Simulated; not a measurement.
A series at Hf: from `[CH3][Hf]([CH3])([CH3])[F]`, ligands are replaced one by one, each step taking up H–F and setting free CH₄; n counts the steps. PBE0-D4/def2-TZVP geometries.

```json
{"n": "0", "molecule": "`[CH3][Hf]([CH3])([CH3])[F]`", "HOMO energy, ωB97M-V/def2-TZVPP (eV)": "?"}
{"n": "1", "molecule": "`[CH3][Hf]([CH3])([F])[F]`", "HOMO energy, ωB97M-V/def2-TZVPP (eV)": "-10.19"}
{"n": "2", "molecule": "`[CH3][Hf]([F])([F])[F]`", "HOMO energy, ωB97M-V/def2-TZVPP (eV)": "-10.76"}
{"n": "3", "molecule": "`[F][Hf]([F])([F])[F]`", "HOMO energy, ωB97M-V/def2-TZVPP (eV)": "-14.69"}
```

Question: By hand: fit a straight line y = ȳ + b (n − n̄) to the 3 given rows and predict n = 0.

Answer: n̄ = 2.000, ȳ = -11.880; Σ(n − n̄)(y − ȳ) = -4.500, Σ(n − n̄)² = 2.000, so b = -2.250 eV a step. Prediction: -11.880 + (-2.250) × (-2.000) = -7.38 eV.

Question: By hand: compare with the computed value, -9.91 eV, and give the steps along the whole series.

Answer: The line misses by -2.53 eV (computed minus predicted). Steps: -0.28, -0.57, -3.93 eV.

One step carries most of the change, so a line is a poor guide. The highest orbital can change its character along such a series. The miss is 52.9 % of the series' range.

Wall times of runs on species here (5 to 14 atoms): PBE0-D4/def2-TZVPP single point (4 runs), 1.3 to 4 s each; PBE0-D4/def2-TZVP vibrational analysis (4 runs), 38 s to 2.1 min each. They ran on 4 threads of AMD EPYC 9R45 or Arm Neoverse V2. The hosts were shared, so the times are rough. The program was a development build.
